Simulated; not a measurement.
Reactions of C$_{2}$H$_{9}$BOSi, SMILES `BC([SiH3])OC`.

Program: an electronic-structure code. Geometries: PBE0-D4/def2-TZVP. ΔE: electronic, gas phase. CCSD(T)/CBS adds triple-zeta CCSD(T) − MP2 to the extrapolated MP2 energy (def2 sets, frozen cores). This one scheme is used for every species, atoms too. Double bonds are as drawn, so ΔE can hold a change between cis and trans. Functionals use def2-TZVPP. Open shells (•) are unrestricted, without spin–orbit coupling. Spin–orbit coupling would lower the free atoms: a little for B, C, O, Si. Bonds to Ti are less sure, by a few kJ/mol each and by 10 to 20 or more in all where they break to atoms, as the def2 sets lack core-valence functions. Scalar relativity is left out up to krypton. One conformer a species, not always the lowest. Close contacts that the SMILES don't draw, and that count in the energies: N···B 1.97 Å in `B/C=N\BF`.

```csv
reaction,CCSD(T)/CBS(def2) (kJ/mol)
`BC([SiH3])OC` → `CCBO[SiH3]`,-367
`BC([SiH3])OC` → `BOC[SiH2]C`,-220
`BC([SiH3])OC` + `F[Si](S)(Cl)Cl` → `CS[Si](F)(Cl)Cl` + `BC(O)[SiH3]`,-36
`BC([SiH3])OC` + `N[SiH]([SiH3])O[SiH3]` → `B[SiH]([SiH3])O[SiH3]` + `COC(N)[SiH3]`,?
`BC([SiH3])OC` + `C=C=C(O)Cl` → `C=C=C(Cl)O[SiH3]` + `BCOC`,-89
`BC([SiH3])OC` + `N/C=N/BF` → `B/C=N\BF` + `COC(N)[SiH3]`,?
`BC([SiH3])OC` → B• + 2 C• + 9 H• + O• + Si•,?
`BC([SiH3])OC` + `[F][Ti]([F])([SH])[Cl]` → `C[S][Ti]([F])([F])[Cl]` + `BC(O)[SiH3]`,-39
`BC([SiH3])OC` → `BC(O)[SiH2]C`,-89
`BC([SiH3])OC` → `CB(C)O[SiH3]`,-424
```

Q: Fill in the missing values. (Best estimate.)

A: The calculation gave: `BC([SiH3])OC` + `N[SiH]([SiH3])O[SiH3]` → `B[SiH]([SiH3])O[SiH3]` + `COC(N)[SiH3]`: +155.2 kJ/mol; `BC([SiH3])OC` + `N/C=N/BF` → `B/C=N\BF` + `COC(N)[SiH3]`: +79.4 kJ/mol; `BC([SiH3])OC` → B• + 2 C• + 9 H• + O• + Si•: +4921.1 kJ/mol.

Largest T1 diagnostic: 0.025, for `[F][Ti]([F])([SH])[Cl]`, so its coupled-cluster energy is less sure.

Wall-clock times of runs on species here (6 to 14 atoms): PBE0-D4/def2-TZVPP single point (18 runs), 2.5 to 6 s each on 2 to 4 threads, plus one NVIDIA H100 GPU for 2 of the runs; CCSD(T)/def2-TZVPP single point (18 runs), 4.2 s to 11 min each on 2 to 4 threads, plus one NVIDIA H100 GPU for 3 of the runs. They ran on various AMD EPYC, Arm Neoverse and Intel Xeon processors (where recorded). Some hosts and some GPUs were shared with other jobs. The program was a development build.
